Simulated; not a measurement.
Start from `O=CO[SiH2]CO` and change one atom or group to get `OC[SiH2]O`.

PBE0-D4/def2-TZVP geometries, multiplicity 1. Each molecule was computed in one conformer, which needn't be the lowest.

```csv
property,`O=CO[SiH2]CO`
size of the dipole moment (ωB97M-V/def2-TZVPP) / D,1.32
LUMO energy (PBE/def2-TZVPP) / eV,-1.50
LUMO energy (ωB97M-V/def2-TZVPP) / eV,1.77
HOMO energy (PBE0/def2-TZVPP) / eV,-8.21
LUMO energy (PBE0/def2-TZVPP) / eV,-0.34
HOMO energy (ωB97M-V/def2-TZVPP) / eV,-10.64
```

What does the change do to each property? (An estimate is asked.)

The program gave:
```
                                          property  `OC[SiH2]O`  shift
size of the dipole moment (ωB97M-V/def2-TZVPP) / D         2.47   1.15
                 LUMO energy (PBE/def2-TZVPP) / eV        -0.90   0.60
             LUMO energy (ωB97M-V/def2-TZVPP) / eV         1.58  -0.19
                HOMO energy (PBE0/def2-TZVPP) / eV        -7.46   0.75
                LUMO energy (PBE0/def2-TZVPP) / eV        -0.01   0.33
             HOMO energy (ωB97M-V/def2-TZVPP) / eV        -9.82   0.82
```

With PBE0 the HOMO rises by 0.75 eV and the LUMO rises by 0.33 eV, so the gap narrows by about 0.42 eV. PBE moves the HOMO by 0.60 eV and ωB97M-V by 0.82 eV. Dipoles are sizes alone; their direction can turn.

Positive LUMOs are unbound, so they and the gaps depend on the basis.

Wall times of runs on species here (10 to 12 atoms): PBE0-D4/def2-TZVPP single point (2 runs), 3.2 to 3.9 s each on 2 to 4 threads; B97M-V/def2-TZVPP single point, 12 s on 2 threads; PBE0-D4/def2-TZVP relaxation (2 runs), 38 to 42 s each on 2 to 4 threads; PBE0-D4/def2-TZVP vibrational analysis, 2.7 min on 2 threads. They ran on Arm Neoverse V1 or Arm Neoverse V2. The hosts were shared, and the program was a development build.
